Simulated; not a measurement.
A set of 12 reactions (substitution), with CCSD(T)/CBS values in kJ/mol:

```tsv
reaction	ΔE
`BC([SiH3])[SiH2]Cl` + H–F → `BC(F)[SiH3]` + `[SiH3]Cl`	147.2
`F[CH](S)[AlH][SiH3]` + NH₃ → `NC(F)S` + `[AlH2][SiH3]`	56.6
`N=C=[CH][GaH2]` + HBr → `N=C=CBr` + `[GaH3]`	122.1
`N#COCO` + `OBO` → `OBOCO` + `N#CO`	10.5
`Cc1ccno1` + `[CH3][SbH][SH]` → `C[S][SbH][CH3]` + `c1cnoc1`	35.4
`F[C](=[Se])[InH2]` + H₂S → `FC(S)=[Se]` + `[InH3]`	41.6
`C=CCCCCCC` + CH₃SH → `CCCCSC` + `C=CCC`	-2.7
`NC(=O)C=O` + `NC(F)[SiH3]` → `O=CNC(F)[SiH3]` + `NC=O`	-32.8
`C[O][Ti]([O]C)([O]C)[O]C` + `[Cl][InH][SeH]` → `C[Se][InH][Cl]` + `C[O][Ti]([OH])([O]C)[O]C`	-42.1
`[CH3][GeH]([CH3])[Br]` + `[NH2][Ge][OH]` → `C[O][Ge][NH2]` + `[CH3][GeH2][Br]`	91.9
`C[CH2][In]([OH])[Cl]` + `[NH]=[V]([NH2])([OH])[OH]` → `C[N]=[V]([NH2])([OH])[OH]` + `[CH3][In]([OH])[Cl]`	-11.0
`CO[SiH2]C#N` + `OCO` → `N#COCO` + `CO[SiH3]`	140.7
```

Program: an electronic-structure code. Geometries: PBE0-D4/def2-TZVP. ΔE: electronic, gas phase. CBS: MP2 limit from def2 TZ/QZ plus the TZ coupled-cluster correction, frozen cores. This one scheme is used for every species. Functionals use def2-TZVPP. B3LYP here is the variant with VWN-RPA as its local correlation; programs differ in this. Elements past krypton have def2 core potentials. For Br, Ga, Ge, In, Sb, Se, Ti, V outer-core shells are correlated without core-valence functions, which leaves a few kJ/mol of doubt a bond. Scalar relativity is left out up to krypton. One conformer a species, not always the lowest. Close contacts that the SMILES don't draw, and that count in the energies: Al···S 2.55 Å in `F[CH](S)[AlH][SiH3]`.

Give the mean, mean absolute and largest difference (level minus CCSD(T)/CBS, kJ/mol) for: PBE-D4, ωB97X-V, ωB97M-V, B2PLYP, PBE, r2SCAN, PBE0, B3LYP, MP2/def2-TZVPP, SCS-MP2/def2-TZVPP, CCSD/def2-TZVPP, CCSD(T)/def2-TZVPP, HF/CBS(def2), CCSD/CBS(def2). (Estimate.)

Computed: 
```tsv
level	mean	mean absolute	largest
PBE-D4	-8.0	9.7	-27.5
ωB97X-V	-6.6	8.3	-21.8
ωB97M-V	-4.2	5.6	-15.6
B2PLYP	-6.4	8.1	-22.5
PBE	-9.3	10.7	-31.3
r2SCAN	-6.3	8.3	-21.9
PBE0	-7.3	8.9	-22.1
B3LYP	-9.7	12.4	-40.9
MP2/def2-TZVPP	-1.2	4.9	-16.7
SCS-MP2/def2-TZVPP	-3.7	4.2	-15.2
CCSD/def2-TZVPP	-2.1	4.4	-10.5
CCSD(T)/def2-TZVPP	-1.5	3.0	-5.3
HF/CBS(def2)	-8.7	13.9	-38.7
CCSD/CBS(def2)	-0.6	1.7	-5.8
```

The largest T1 diagnostic in the set is 0.030, for `[NH]=[V]([NH2])([OH])[OH]` (customary mark 0.02).

CCSD(T)/CBS is a level of theory with its own doubt, and the functionals carry their triple-zeta basis error, so these figures describe this set and don't rank the functionals.

Wall-clock times of runs on species here (2 to 24 atoms): PBE-D4/def2-TZVPP single point (47 runs), 0.2 to 13 s each on 2 to 5 threads, plus one NVIDIA H100 GPU for 5 of the runs; B97M-V/def2-TZVPP single point (39 runs), 0.45 to 18 s each on 2 to 5 threads, plus one NVIDIA H100 GPU for 4 of the runs; PBE0-D4/def2-TZVP relaxation (47 runs), 0.6 s to 2.7 min each on 2 to 5 threads, plus one NVIDIA H100 GPU for 6 of the runs; PBE0-D4/def2-TZVP vibrational analysis (35 runs), 1.2 s to 3.3 min each on 2 to 4 threads. They ran on various AMD EPYC, Arm Neoverse and Intel Xeon processors (where recorded). Some hosts and some GPUs were shared, so the times are rough. The program was a development build.
